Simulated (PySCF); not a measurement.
Species: C5H3F4O (doublet state).
Atom-mapped SMILES: `[F:1][C:2]1=[C:3][O:4][CH2:5][C@H:6]1[C:7]([F:8])([F:9])[F:10]` (hydrogens: H11, H12 on C5; H13 on C6)

Geometry (GFN2-xTB, Å), atoms numbered from 1 in this order:
```xyz
13
C5H3F4O angstrom
F      0.0348    1.6577    1.9957
C     -0.5068    1.0563    0.9469
C     -1.3920    1.5287    0.0513
O     -1.7035    0.6559   -0.8764
C     -1.0726   -0.6088   -0.5865
C      0.0329   -0.2801    0.4361
C      1.4130   -0.1879   -0.2186
F      1.4482    0.6998   -1.2159
F      2.3643    0.1512    0.6522
F      1.7724   -1.3724   -0.7464
H     -1.8112   -1.3026   -0.1740
H     -0.6959   -0.9951   -1.5351
H      0.1120   -1.0020    1.2529
```

The hyperfine couplings belong to this conformer and change with its torsions.

Method: UKS B3LYP, pcH-1 on C F H O, non-relativistic, mean-field spin-orbit, GIAO (PySCF 2.14.0). The structure is a single GFN2-xTB conformer in the gas phase; no vibrational or solvent corrections. A GFN2-xTB geometry isn't a minimum of the functional, and hyperfine couplings can be far from their values at a DFT geometry. The SCF solution wasn't tested for stability.

(1) Break the g tensor into its mass correction, gauge correction and orbital-Zeeman/spin–orbit terms.

(2) How much does each term add to the isotropic shift?

(3) What are the electron Larmor frequencies g μB B/h along the three axes at 330 mT?

(4) In a frozen sample, at which fields do the three g values resonate at 9.5, 34, 94 and 263 GHz (hyperfine left aside), and which band first spreads them over more than twice a line width of 0.5 mT?

## Answers

(1) 
```
                    Δg (ppm)     1     2     3
relativistic mass correction  -186  -186  -186
            gauge correction    30    -6   -40
   orbital Zeeman/spin–orbit   108   726  1441
                       total   -48   534  1214
```

So g = 2.00227, 2.00285, 2.00353 and g_iso = 2.00289; the tensor is rhombic: the two nearest values differ by 46 % of g3 − g1. 

(2) The orbital-Zeeman/spin–orbit term 758, the mass correction -186 and the gauge correction -5 ppm, for a total of 566 ppm. The orbital-Zeeman/spin–orbit term is the largest in size. The mass correction is the same along every axis, so the anisotropy comes from the other two: their spans along these axes are 70 (gauge) and 1332 ppm (orbital Zeeman/spin–orbit).

(3) 9.2480, 9.2507, 9.2538 GHz for g1, g2 and g3, a range of 5.8 MHz.

(4) 
| band | GHz | B(g3) mT | B(g2) mT | B(g1) mT | spread mT |
| --- | --- | --- | --- | --- | --- |
| X | 9.5 | 338.78 | 338.89 | 338.99 | 0.21 |
| Q | 34.0 | 1212.47 | 1212.88 | 1213.23 | 0.76 |
| W | 94.0 | 3352.12 | 3353.26 | 3354.23 | 2.11 |
| J | 263.0 | 9378.81 | 9381.99 | 9384.72 | 5.91 |

The spread grows in proportion to the frequency. W band is the first where it exceeds 1.0 mT.

The largest Mulliken spin population is on C3 (+0.86).

The HOMO–LUMO gaps are 6.49 eV among the α and 2.41 eV among the β orbitals.

The PySCF run behind this (13 atoms in its input) took 92 s (wall time) on one thread of Arm Neoverse V1, with a peak memory of 1 GiB. The host was shared with other jobs, which can slow a run.
